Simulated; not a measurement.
Fm I, 100 electrons, occupied as [Rn] 5f12 7s2 (the NIST ground configuration).

All-electron calculation, Dirac Kohn-Sham, PW91, spin-unpolarised, spherical densities, point nucleus; open shells fill j = l - 1/2 first. Program: a radial shooting solver on a logarithmic mesh with Libxc functionals.

Energy parts (hartree):
total: -34925.8681
kinetic: 45302.0763
electron-nucleus: -92528.8312
Hartree: 12865.1683
exchange-correlation: -564.2815

Orbitals (lengths in bohr, moments of r in powers of bohr; <r^-3> diverges for s and p1/2; r(max) is where P^2 peaks; r(90%) holds 90 % of the orbital's charge):
1s1/2: occ. 2; eigenvalue (hartree) -5239.585; <r> 0.01196; r(90%) 0.0224; r(max) 0.006885
2s1/2: occ. 2; eigenvalue (hartree) -1010.867; <r> 0.04936; r(90%) 0.0787; r(max) 0.04243
2p1/2: occ. 2; eigenvalue (hartree) -976.6655; <r> 0.03948; r(90%) 0.0677; r(max) 0.02950
2p3/2: occ. 4; eigenvalue (hartree) -761.3999; <r> 0.05089; r(90%) 0.0828; r(max) 0.03955; <r^-3> 48060
3s1/2: occ. 2; eigenvalue (hartree) -261.6590; <r> 0.1292; r(90%) 0.191; r(max) 0.1205
3p1/2: occ. 2; eigenvalue (hartree) -246.2330; <r> 0.1208; r(90%) 0.184; r(max) 0.1110
3p3/2: occ. 4; eigenvalue (hartree) -195.5449; <r> 0.1412; r(90%) 0.212; r(max) 0.1307; <r^-3> 12370
3d3/2: occ. 4; eigenvalue (hartree) -172.1922; <r> 0.1211; r(90%) 0.188; r(max) 0.09983; <r^-3> 2221
3d5/2: occ. 6; eigenvalue (hartree) -162.4745; <r> 0.1270; r(90%) 0.196; r(max) 0.1049; <r^-3> 1620
4s1/2: occ. 2; eigenvalue (hartree) -69.71761; <r> 0.2788; r(90%) 0.399; r(max) 0.2672
4p1/2: occ. 2; eigenvalue (hartree) -62.62430; <r> 0.2759; r(90%) 0.400; r(max) 0.2626
4p3/2: occ. 4; eigenvalue (hartree) -48.86332; <r> 0.3148; r(90%) 0.454; r(max) 0.2999; <r^-3> 3419
4d3/2: occ. 4; eigenvalue (hartree) -37.92456; <r> 0.3084; r(90%) 0.456; r(max) 0.2864; <r^-3> 586.5
4d5/2: occ. 6; eigenvalue (hartree) -35.48722; <r> 0.3195; r(90%) 0.471; r(max) 0.2967; <r^-3> 414.9
4f5/2: occ. 6; eigenvalue (hartree) -21.07169; <r> 0.3022; r(90%) 0.464; r(max) 0.2476; <r^-3> 107.6
4f7/2: occ. 8; eigenvalue (hartree) -20.39478; <r> 0.3075; r(90%) 0.471; r(max) 0.2520; <r^-3> 99.49
5s1/2: occ. 2; eigenvalue (hartree) -15.97669; <r> 0.5667; r(90%) 0.799; r(max) 0.5436
5p1/2: occ. 2; eigenvalue (hartree) -13.06291; <r> 0.5841; r(90%) 0.830; r(max) 0.5550
5p3/2: occ. 4; eigenvalue (hartree) -9.49911; <r> 0.6659; r(90%) 0.946; r(max) 0.6292; <r^-3> 879.4
5d3/2: occ. 4; eigenvalue (hartree) -5.30155; <r> 0.7282; r(90%) 1.06; r(max) 0.6659; <r^-3> 129.3
5d5/2: occ. 6; eigenvalue (hartree) -4.77610; <r> 0.7562; r(90%) 1.10; r(max) 0.6891; <r^-3> 89.56
5f5/2: occ. 6; eigenvalue (hartree) -0.21558; <r> 1.105; r(90%) 1.79; r(max) 0.8179; <r^-3> 12.09
5f7/2: occ. 6; eigenvalue (hartree) -0.14391; <r> 1.157; r(90%) 1.89; r(max) 0.8358; <r^-3> 10.68
6s1/2: occ. 2; eigenvalue (hartree) -2.19378; <r> 1.254; r(90%) 1.79; r(max) 1.141
6p1/2: occ. 2; eigenvalue (hartree) -1.33525; <r> 1.403; r(90%) 2.03; r(max) 1.238
6p3/2: occ. 4; eigenvalue (hartree) -0.79830; <r> 1.699; r(90%) 2.49; r(max) 1.462; <r^-3> 120.1
6d3/2: occ. 0; eigenvalue (hartree) -0.02970; <r> 3.836; r(90%) 6.71; r(max) 2.282; <r^-3> 3.876
6d5/2: occ. 0; eigenvalue (hartree) -0.01618; <r> 4.541; r(90%) 8.03; r(max) 2.590; <r^-3> 1.996
7s1/2: occ. 2; eigenvalue (hartree) -0.15101; <r> 3.838; r(90%) 5.72; r(max) 3.190
7p1/2: occ. 0; eigenvalue (hartree) -0.04867; <r> 5.461; r(90%) 8.43; r(max) 4.287
7p3/2: occ. 0; eigenvalue (hartree) -0.02772; <r> 6.729; r(90%) 10.1; r(max) 5.355; <r^-3> 4.646

The highest occupied level is 5f7/2 at -3.916 eV. For comparison, the ionisation energy in NIST's Atomic Spectra Database is 6.5 eV (semi-empirical). In exact Kohn-Sham theory the highest level is minus the ionisation energy, but local and semilocal functionals leave it too shallow, through self-interaction and a potential that decays too fast; potentials with the right tail come closer. Summed over all electrons, <r^2> = 87.82 bohr^2, which gives a Langevin (diamagnetic) susceptibility term of -69.6 x 10^-6 cm^3/mol. The density falls to 0.001 e/bohr^3 at r = 5.00 bohr.

Beside tabulated values, note that spin-unpolarised runs miss the spin-polarisation part of the exchange energy of open shells.

The calculation behind this took 0.31 s on one thread (processor not recorded).
